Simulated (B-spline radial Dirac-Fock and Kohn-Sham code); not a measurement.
# The Md atom: differential elastic cross section for positrons at 116 eV

These are calculated numbers from a radial finite-basis atomic code; the model is relativistic (Dirac) partial waves in the static field of the Dirac-Fock atom, without polarisation or absorption potentials. Below a few hundred eV the neglected polarisation potential matters, most of all at small angles.

The run's input, task.json:

```json
{"items": [{
  "Z": 101,
  "q": 0,
  "cfg": [[1, 0, 2], [2, 0, 2], [2, 1, 6], [3, 0, 2], [3, 1, 6], [3, 2, 10], [4, 0, 2], [4, 1, 6], [4, 2, 10], [4, 3, 14], [5, 0, 2], [5, 1, 6], [5, 2, 10], [5, 3, 13], [6, 0, 2], [6, 1, 6], [7, 0, 2]],
  "A": 258,
  "rrms": 5.8921,
  "do": "elastic",
  "energies": [[116.0, 1]],
  "theta": [0, 10, 20, 30, 40, 50, 60, 70, 80, 90, 100, 110, 120, 130, 140, 150, 160, 170, 180]
}]}
```

Launch: `python xray2_run.py task.json out`

```
θ (°)  dσ/dΩ (Å²/sr)
    0           33.5
   10           15.5
   20           3.56
   30           1.17
   40          0.544
   50          0.317
   60          0.214
   70          0.156
   80          0.120
   90         0.0960
  100         0.0798
  110         0.0683
  120         0.0601
  130         0.0541
  140         0.0498
  150         0.0467
  160         0.0446
  170         0.0435
  180         0.0431
```

Q: What integrated cross sections go with this distribution?

A: The total elastic cross section is 7.13 Å², the first transport cross section 1.33 Å² and the second, weighted with (3/2) sin²θ, 2.22 Å². The mean deflection is ⟨1 − cos θ⟩ = 0.187, and 5.6 % of the collisions scatter beyond 90°.
